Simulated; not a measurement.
Consider the ligand exchange at the Si–C bond: `[SiH3][C@H]1O[C@@H]1I` + CH₃OH → `CO[SiH3]` + `IC1CO1`.

Isolated molecules relaxed with PBE0-D4/def2-TZVP; ΔE leaves out vibrations. CCSD(T)/CBS adds triple-zeta CCSD(T) − MP2 to the extrapolated MP2 energy (def2 sets, frozen cores). This one scheme is used for every species. DFT in def2-TZVPP. Elements past krypton have def2 core potentials. For I outer-core shells are correlated without core-valence functions, which leaves a few kJ/mol of doubt a bond.

```
             level  ΔE (kcal/mol)
           ωB97X-V          -23.3
SCS-MP2/def2-QZVPP          -24.1
```

(1) What does CCSD(T)/CBS give? (An estimate is asked.)

Largest T1 diagnostic among the species: 0.012.

## Answers

(1) Computed: -22.6 kcal/mol. The listed levels differ from it by -0.7, -1.5 kcal/mol.

The D4 term adds +0.7 kcal/mol with B3LYP and +0.4 kcal/mol with PBE0; it sums over pairs of atoms, weighted by their polarisabilities, and B3LYP, whose exchange is more repulsive, gets the larger term. In def2-TZVPP, CCSD(T) changes the Hartree–Fock value by +5.1 kcal/mol (the triples alone add +0.8 kcal/mol) and MP2 changes it by +4.7 kcal/mol. From PBE to PBE0 (25 % exact exchange), in def2-TZVPP and without D4, ΔE moves by −1.2 kcal/mol.

B3LYP here is the variant with VWN-RPA as its local correlation; programs differ in this.

CCSD(T)/CBS has its own doubt, a few kJ/mol and more with outer-core shells, so smaller differences from it don't rank the levels.

Wall times of runs on species here (6 to 10 atoms): PBE0-D4/def2-TZVPP single point (4 runs), 1.2 to 3.6 s each on 2 to 4 threads; MP2/def2-QZVPP single point (3 runs), 16 to 25 s each on 2 to 4 threads; PBE0-D4/def2-TZVP vibrational analysis (3 runs), 29 s to 2 min each on 2 threads; CCSD(T)/def2-QZVPP single point, 87 s on 2 threads. The processor was Arm Neoverse V1 (where recorded). Some hosts were shared, so the times are rough. The program was a development build.
